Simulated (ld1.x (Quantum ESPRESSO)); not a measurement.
## Building the TM potential for Eu (Z = 63) (LDA (PZ), scalar-relativistic).

europium (Eu), norm-conserving Troullier–Martins (Kleinman–Bylander form), made with ld1.x (Quantum ESPRESSO) 7.5 (LDA (PZ), scalar-relativistic). Core [Kr] 4d10, reference 4f7 5s2 5p6 5d0 6s1.5 6p0 (charge +0.5). Waves: 5s (bound): rc 1.55 bohr; 5d (bound, empty): rc 3.85 bohr; 4f (bound): rc 1.05 bohr; 5p (bound): rc 1.50 bohr. Local part: the p channel. Core correction: a·sin(br)/r model core inside 1.00 bohr.

Occupied shells without a wave of their own: 6s. They enter only through the test configuration that unscreens the potential, and ld1.x also counts them in the model core charge.

All-electron outer shells of the reference configuration (LDA (PZ), scalar-relativistic, ld1.x):

| shell | level (eV) | outermost node (bohr) | outermost maximum (bohr) |
| --- | --- | --- | --- |
| 4p | -260.74 | 0.30 | 0.55 |
| 4d | -137.68 | 0.27 | 0.57 |
| 5s | -47.80 | 0.67 | 1.23 |
| 5p | -26.88 | 0.72 | 1.41 |
| 6s | -6.20 | 1.66 | 3.43 |
| 4f | -5.90 | – | 0.59 |
| 5d | -4.42 | 0.82 | 2.13 |
| 6p | -3.28 | 2.00 | 4.51 |

Q: Is a potential produced?

A: No. ld1.x (Quantum ESPRESSO) 7.5 stopped with "run_pseudo: Errors in PS-KS equation": the pseudo-atom solver did not find the valence states with the expected number of nodes, which is the usual sign of a ghost state.

Run time: the run behind this lasted 0.62 s of wall time on one thread (processor not recorded).
